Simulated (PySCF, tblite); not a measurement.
Calculations on `C=CB/C=C(\C)Cl`, in the order of a workflow; each names the level of the geometry that it ran on. Settings lines and outputs come from a driver script.

Species: C₅H₈BCl.
SMILES with atom numbers: `[CH2:1]=[CH:2][BH:3]/[CH:4]=[C:5](\[CH3:6])[Cl:7]` (hydrogens: H8, H9 on C1; H10 on C2; H11 on B3; H12 on C4; H13, H14, H15 on C6)

Step 1: GFN2-xTB geometry optimisation, gas phase (tblite 0.8.0) (from a force-field or distance-geometry start)
```json
{"job": {"kind": "relax", "xc": "GFN2-xTB", "basis": "xTB"}, "charge": 0, "multiplicity": 1}
```
```
step      E/eV     max force
  0    -557.40553    0.995
  1    -557.46843    0.618
  2    -557.51134    0.521
...
123    -557.83578    0.015
124    -557.83583    0.020
125    -557.83585    0.021
126    -557.83587    0.012
127    -557.83588    0.008
```

Energy lowered by 9.9 kcal/mol over 127 steps; largest atomic force 0.008 eV/Å at the end. «max force» is the largest atomic force in eV/Å.

Step 2: GFN2-xTB harmonic vibrations, gas phase (tblite 0.8.0) (on the GFN2-xTB geometry)
```json
{"job": {"kind": "ir", "xc": "GFN2-xTB", "basis": "xTB"}, "charge": 0, "multiplicity": 1}
```
```
(table of modes left out)
```

39 modes from -66 to 3104 cm⁻¹ (unscaled, harmonic, a negative number standing for an imaginary wavenumber); zero-point energy 71.2 kcal/mol from the real modes; the lowest is imaginary at this level.

Step 3: TDDFT B3LYP/def2-SVPD, vertical, gas phase, core orbitals frozen in the response (PySCF 2.14.0, density-fitted response routines) (on the GFN2-xTB geometry)
```json
{"job": {"kind": "uv", "xc": "B3LYP", "basis": "def2-SVPD", "nstates": 8, "ntriplets": 3}, "charge": 0, "multiplicity": 1}
```
```
...
Static polarisability (au): isotropic 98.233, principal 59.933 93.564 141.202
Singlet excitations
state   eV       nm        f      main configurations
  1   4.4797    276.8   0.40207   H->L 0.97
  2   4.9992    248.0   0.00026   H-2->L 0.83, H-4->L 0.11
  3   5.1777    239.5   0.00176   H-3->L 0.88, H-4->L 0.10
  4   5.4997    225.4   0.11534   H-1->L 0.83
  5   5.5249    224.4   0.00505   H-4->L 0.75, H-2->L 0.12
  6   6.4532    192.1   0.06357   H->L+1 0.51, H-5->L 0.40
  7   6.5459    189.4   0.00057   H->L+3 0.93
  8   6.7598    183.4   0.05560   H-5->L 0.55, H->L+1 0.33
Triplet excitations (Tamm-Dancoff, eV): 3.1064 3.8315 4.7270
```

HOMO -7.25 eV, LUMO -2.45 eV; lowest singlet 4.48 eV; lowest triplet 3.11 eV (Tamm–Dancoff); mean polarisability 98.2 au.

The run took 22 s of wall time (with the writing of density and orbital grids) on AMD EPYC 9R45, one thread, shared host, and the process peaked at 0.83 GiB of memory.

Geometry of the electronic-property runs (GFN2-xTB):
```
atom  x, y, z in Å
C1     2.8048    0.5458   -0.6921
C2     2.1389   -0.5757   -0.4147
B3     0.6278   -0.6923   -0.0793
C4    -0.2537    0.5665    0.0378
C5    -1.5622    0.6066    0.3127
C6    -2.4884   -0.5249    0.5794
Cl7   -2.3740    2.1495    0.3906
H8     3.8594    0.5553   -0.9248
H9     2.3234    1.5104   -0.7038
H10    2.7203   -1.4932   -0.4356
H11    0.1797   -1.7637    0.0815
H12    0.2135    1.5318   -0.1174
H13   -1.9566   -1.4688    0.5470
H14   -3.2868   -0.5355   -0.1618
H15   -2.9505   -0.4039    1.5585
```

 GFN2-xTB frequencies show an imaginary mode (66i cm⁻¹), so this geometry is no minimum at that level. (This holds for the electronic-property runs.)

One conformer stands for the species.
